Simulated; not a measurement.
Values are calculated unless marked as measured or tabulated.
Neutral hassium inside a hard spherical wall (all orbitals vanish at R), configuration held at [Rn] 5f14 6d6 7s2 and not refilled when levels cross. Code: a radial shooting solver on a logarithmic mesh with Libxc functionals. Model: scalar-relativistic Kohn-Sham, LDA (Slater exchange, Perdew-Wang correlation), spin-polarised, spherical densities, point nucleus; open shells are filled with parallel spins first (spin-orbit coupling, left out, can overturn this in heavy ions). Eigenvalues in eV for spin up, with the zero of energy where the potential of the charges vanishes at infinity; a dash marks a level that is unbound or too diffuse for the functional's potential to be trusted. A positive occupied level is held by the wall or, in an anion where self-interaction has pushed it up, behind a barrier. The pressure on the wall is -dE/dV.

| R (bohr) | E (hartree) | kinetic (hartree) | e(6p) | e(5f) | e(7s) | e(6d) | e(7p, empty) | e(7d, empty) | pressure (GPa) |
|---|---|---|---|---|---|---|---|---|---|
| free | -42604.5060 | 55418.772 | -47.921 | -42.989 | -8.578 | -6.065 | -1.384 | - | 0 |
| 12 | -42604.5060 | 55418.773 | -47.920 | -42.988 | -8.577 | -6.064 | -1.360 | 2.084 | 0.000167 |
| 10 | -42604.5059 | 55418.774 | -47.910 | -42.978 | -8.569 | -6.055 | -1.285 | 2.941 | 0.00373 |
| 8 | -42604.5042 | 55418.793 | -47.813 | -42.878 | -8.493 | -5.969 | -0.947 | 4.823 | 0.0940 |
| 7 | -42604.4986 | 55418.845 | -47.596 | -42.653 | -8.318 | -5.777 | -0.426 | 6.749 | 0.497 |
| 5 | -42604.3797 | 55419.635 | -45.326 | -40.242 | -6.209 | -3.735 | 3.981 | 17.473 | 17.1 |
| 4 | -42603.9495 | 55421.878 | -41.052 | -35.516 | -1.098 | 0.458 | 13.062 | 34.300 | 125 |
| 3.5 | -42603.2837 | 55424.975 | -36.858 | -30.721 | 5.296 | 5.073 | 23.713 | 51.472 | 378 |
| 2 | -42581.8898 | 55512.813 | 17.693 | 26.090 | 134.25 | 78.748 | 200.93 | 276.81 | 32400 |

Timing: 9 timed runs behind this took 0.36 to 0.43 s of wall time each (median 0.39 s), on one thread (processor not recorded).
